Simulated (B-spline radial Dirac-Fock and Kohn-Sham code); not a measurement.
**Auger decay of the 2s hole in Bh³⁺**

System: the Bh³⁺ ion in the configuration [Rn] 5f14 6d4 (predicted ground configuration).

Level of theory: independent-particle radiative and Coulomb Auger rates from relativistic LDA hole-state orbitals, with Dirac-Fock energies; a radial finite-basis atomic code. Kinetic energies are configuration averages from the vacuum level; the two-hole energies are estimated from single-hole states.

```csv
transition,kinetic energy (eV),width (meV),share (%)
L1-L3M1,117.9,1180,7.9
L1-L2N6,126.9,195,1.3
L1-L2N7,155.1,258,1.7
L1-L2O1,341.4,108,0.7
L1-L3M2,583.0,374,2.5
L1-L3M3,2617.3,390,2.6
L1-L3M4,3324.6,3200,21.4
L1-L3M5,3698.9,3590,24.0
L1-L3N1,6681.6,252,1.7
L1-L3N2,6907.6,103,0.7
L1-L3N3,7483.4,107,0.7
L1-L3N4,7835.3,598,4.0
L1-L3N5,7935.4,666,4.5
L1-L3N6,8408.5,289,1.9
L1-L3N7,8436.9,330,2.2
L1-L3O4,9030.4,136,0.9
L1-L3O5,9054.3,148,1.0
L1-M1M1,15599.7,107,0.7
L1-M1M2,16099.9,233,1.6
L1-M1M3,18109.0,271,1.8
L1-M1M4,18821.1,185,1.2
L1-M1M5,19181.9,197,1.3
L1-M2M5,19656.8,101,0.7
L1-M4M5,22386.1,246,1.6
```

Coster-Kronig rates are the weakest part of this model and often come out 1.5 to 2.5 times too large. The listed channels hold 89 % of the non-radiative rate. Summed by principal shells, of 14.9 eV in all: LLM 58.5 %, LLN 18.7 %, LMM 9.8 %, LLO 5.6 %, LMN 4.6 %, LMO 1.2 %.

Values without a named source are computed, but for edge energies of neutral atoms, which are taken from tables.
